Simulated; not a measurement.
Reaction (ligand exchange at the Si–C bond): `F[SiH2]C(F)[SiH3]` + `N[AsH2]` → `[SiH3]N[AsH2]` + `FC[SiH2]F`

Computed with an electronic-structure code on PBE0-D4/def2-TZVP structures; ΔE is electronic, products minus reactants. CBS: MP2 limit from def2 TZ/QZ plus the TZ coupled-cluster correction, frozen cores. DFT in def2-TZVPP. For As outer-core shells are correlated without core-valence functions, which leaves a few kJ/mol of doubt a bond. Scalar relativity is left out up to krypton. Each species was taken in one conformer, which may not be the lowest.

`F[SiH2]C(F)[SiH3]`:

Z-matrix (Å, degrees):
```
Si
C 1 1.885
F 1 1.601 2 107.6
H 1 1.481 2 110.5 3 -118.3
H 1 1.482 2 110.5 3 118.5
Si 2 1.896 1 116.0 3 62.5
F 2 1.411 1 105.9 3 -176.2
H 2 1.098 1 109.2 3 -60.6
H 6 1.485 2 109.5 1 56.2
H 6 1.486 2 107.8 1 -63.3
H 6 1.484 2 109.7 1 176.7
```

`N[AsH2]`:

Z-matrix (Å, degrees):
```
N
As 1 1.854
H 1 1.010 2 114.8
H 1 1.011 2 110.5 3 123.6
H 2 1.536 1 101.2 3 -27.8
H 2 1.524 1 95.5 3 64.6
```

`[SiH3]N[AsH2]`:

Z-matrix (Å, degrees):
```
Si
N 1 1.720
H 1 1.487 2 108.3
H 1 1.491 2 112.7 3 120.6
H 1 1.487 2 109.5 3 -120.2
As 2 1.845 1 125.8 3 177.4
H 2 1.006 1 119.8 3 -18.8
H 6 1.528 2 96.8 1 -52.1
H 6 1.533 2 98.4 1 39.9
```

`FC[SiH2]F`:

Cartesian coordinates in Å:
```
F 0.052 -0.222 1.929
C -0.360 0.449 0.785
Si 0.277 -0.394 -0.771
F 1.862 -0.211 -0.877
H -0.009 1.485 0.847
H -1.457 0.473 0.774
H -0.347 0.265 -1.946
H -0.018 -1.845 -0.741
```

```json
{"level": "r2SCAN-D4", "ΔE (kJ/mol)": "-63.4"}
{"level": "ωB97X-V", "ΔE (kJ/mol)": "-65.4"}
{"level": "B2PLYP", "ΔE (kJ/mol)": "-69.6"}
{"level": "CCSD(T)/def2-TZVPP", "ΔE (kJ/mol)": "-68.3"}
```

**Question.** What does CCSD(T)/CBS give? (Best estimate.)

**Answer.** The calculation gave: -68.1 kJ/mol. The listed levels differ from it by 4.7, 2.7, -1.5, -0.2 kJ/mol.

Largest T1 diagnostic among the species: 0.012.

From PBE to PBE0 (25 % exact exchange), in def2-TZVPP and without D4, ΔE moves by −5.9 kJ/mol. In def2-TZVPP, CCSD(T) changes the Hartree–Fock value by +12.7 kJ/mol (the triples alone add +2.1 kJ/mol) and MP2 changes it by +7.9 kJ/mol.

CCSD(T)/CBS has its own doubt, a few kJ/mol and more with outer-core shells, so smaller differences from it don't rank the levels.

Wall times of runs on species here (6 to 11 atoms): PBE0-D4/def2-TZVPP single point (4 runs), 1.3 to 4.1 s each on 2 to 4 threads; r2SCAN-D4/def2-TZVPP single point (4 runs), 3 to 7 s each on 2 to 4 threads; wB97X-V/def2-TZVPP single point (4 runs), 4.3 to 12 s each on 2 to 4 threads; PBE0-D4/def2-TZVP relaxation (4 runs), 14 to 26 s each on 2 to 4 threads; CCSD(T)/def2-TZVPP single point (4 runs), 14 s to 3.3 min each on 2 to 4 threads; PBE0-D4/def2-TZVP vibrational analysis (3 runs), 45 s to 2.5 min each on 2 threads. They ran on Arm Neoverse V1 or Intel Xeon Platinum 8375C. The hosts were shared, and the program was a development build.
